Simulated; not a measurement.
Species: Rg. Configuration: [Rn] 5f14 6d10 7s1 (a chosen configuration; the ground configuration is not known). All-electron calculation, scalar-relativistic Kohn-Sham, PBE, spin-polarised, spherical densities, point nucleus; open shells are filled with parallel spins first (spin-orbit coupling, left out, can overturn this in heavy ions). Program: a radial shooting solver on a logarithmic mesh with Libxc functionals.

Radial electron density D(r) = 4 pi r^2 rho(r):

| r (bohr) | D(r) (e/bohr) | spin D(r) |
|---|---|---|
| 0.002518 | 139.0 | 0.00415 |
| 0.00344 | 161.4 | 0.00411 |
| 0.0047 | 174.2 | 0.00332 |
| 0.006421 | 172.3 | 0.00176 |
| 0.008772 | 157.7 | 0.000132 |
| 0.01198 | 145.6 | 0.0000971 |
| 0.01637 | 159.0 | 0.00308 |
| 0.02237 | 201.4 | 0.00700 |
| 0.03056 | 232.1 | 0.00531 |
| 0.04174 | 209.5 | -0.00212 |
| 0.05703 | 183.3 | 0.000589 |
| 0.07791 | 218.1 | 0.0109 |
| 0.1064 | 218.1 | 0.00115 |
| 0.1454 | 159.5 | 0.0104 |
| 0.1986 | 175.7 | 0.0133 |
| 0.2714 | 145.1 | 0.000995 |
| 0.3708 | 75.61 | 0.0480 |
| 0.5065 | 74.20 | -0.0223 |
| 0.692 | 52.72 | 0.102 |
| 0.9453 | 28.54 | 0.0206 |
| 1.291 | 16.67 | -0.00760 |
| 1.764 | 8.420 | 0.425 |
| 2.41 | 3.480 | 0.528 |
| 3.293 | 1.046 | 0.249 |
| 4.499 | 0.1921 | 0.0531 |
| 6.146 | 0.01810 | 0.00484 |
| 8.396 | 0.0006729 | 0.000133 |

D(r) has 5 maxima, at r = 0.00530, 0.0313, 0.0914, 0.215, 0.498 bohr, and minima at 0.0124, 0.0561, 0.156, 0.411 bohr, inside which lie 1.78, 10.54, 30.22, 62.74 electrons.

Time and hardware: the run behind this needed 0.56 s (wall time) on one thread (processor not recorded).
